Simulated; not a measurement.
Species: the fermium ion Fm+. Configuration: [Rn] 5f12 7s1 (the NIST ground configuration).

All-electron calculation, Dirac Kohn-Sham, PBE, spin-unpolarised, spherical densities, finite nucleus; open shells fill j = l - 1/2 first; Fermi nuclear charge, rms radius 5.89 fm (estimated from 0.836 A^(1/3) + 0.57 fm). Program: a radial shooting solver on a logarithmic mesh with Libxc functionals.

Energy parts (Ry):
| part | energy |
|---|---|
| total | -69761.9401 |
| kinetic | 89781.5392 |
| electron-nucleus | -184095.2624 |
| Hartree | 25673.3122 |
| exchange-correlation | -1121.5291 |

Orbitals (lengths in bohr, moments of r in powers of bohr; <r^-3> diverges for s and p1/2; r(max) is where P^2 peaks; r(90%) holds 90 % of the orbital's charge):
\begin{tabular}{lrrrrrr}
orbital & occ. & eigenvalue (Ry) & <r^-3> & <r^2> & r(90%) & r(max) \\ \hline
1s1/2 & 2 & -10447.34 & - & 0.0002052 & 0.0225 & 0.006922 \\
2s1/2 & 2 & -2016.219 & - & 0.002977 & 0.0789 & 0.04254 \\
2p1/2 & 2 & -1953.015 & - & 0.002004 & 0.0677 & 0.02952 \\
2p3/2 & 4 & -1523.329 & 48060 & 0.003160 & 0.0828 & 0.03955 \\
3s1/2 & 2 & -522.3679 & - & 0.01934 & 0.192 & 0.1207 \\
3p1/2 & 2 & -492.7468 & - & 0.01719 & 0.184 & 0.1110 \\
3p3/2 & 4 & -391.6006 & 12370 & 0.02321 & 0.212 & 0.1307 \\
3d3/2 & 4 & -344.8936 & 2221 & 0.01722 & 0.188 & 0.09983 \\
3d5/2 & 6 & -325.4572 & 1620 & 0.01880 & 0.196 & 0.1049 \\
4s1/2 & 2 & -139.5338 & - & 0.08818 & 0.400 & 0.2676 \\
4p1/2 & 2 & -125.6904 & - & 0.08689 & 0.400 & 0.2626 \\
4p3/2 & 4 & -98.23452 & 3419 & 0.1125 & 0.454 & 0.2998 \\
4d3/2 & 4 & -76.35241 & 586.6 & 0.1096 & 0.456 & 0.2864 \\
4d5/2 & 6 & -71.47726 & 414.9 & 0.1173 & 0.471 & 0.2967 \\
4f5/2 & 6 & -42.64239 & 107.6 & 0.1062 & 0.464 & 0.2476 \\
4f7/2 & 8 & -41.28842 & 99.50 & 0.1098 & 0.471 & 0.2520 \\
5s1/2 & 2 & -32.33241 & - & 0.3605 & 0.800 & 0.5444 \\
5p1/2 & 2 & -26.60114 & - & 0.3838 & 0.830 & 0.5552 \\
5p3/2 & 4 & -19.49745 & 878.6 & 0.4980 & 0.946 & 0.6292 \\
5d3/2 & 4 & -11.10131 & 129.2 & 0.6026 & 1.06 & 0.6659 \\
5d5/2 & 6 & -10.05134 & 89.48 & 0.6499 & 1.10 & 0.6891 \\
6s1/2 & 2 & -4.86548 & - & 1.768 & 1.79 & 1.144 \\
6p1/2 & 2 & -3.16809 & - & 2.219 & 2.03 & 1.239 \\
6p3/2 & 4 & -2.09468 & 120.9 & 3.232 & 2.47 & 1.462 \\
5f5/2 & 6 & -0.92982 & 12.11 & 1.504 & 1.78 & 0.8179 \\
5f7/2 & 6 & -0.78608 & 10.72 & 1.654 & 1.87 & 0.8358 \\
7s1/2 & 1 & -0.70238 & - & 13.81 & 5.10 & 3.029 \\
\end{tabular}

The highest occupied level is 7s1/2 at -9.556 eV. The electron density at the nucleus is 1.218e+07 e/bohr^3.

Run time: the run behind this took 0.22 s (wall time) on one thread (processor not recorded).
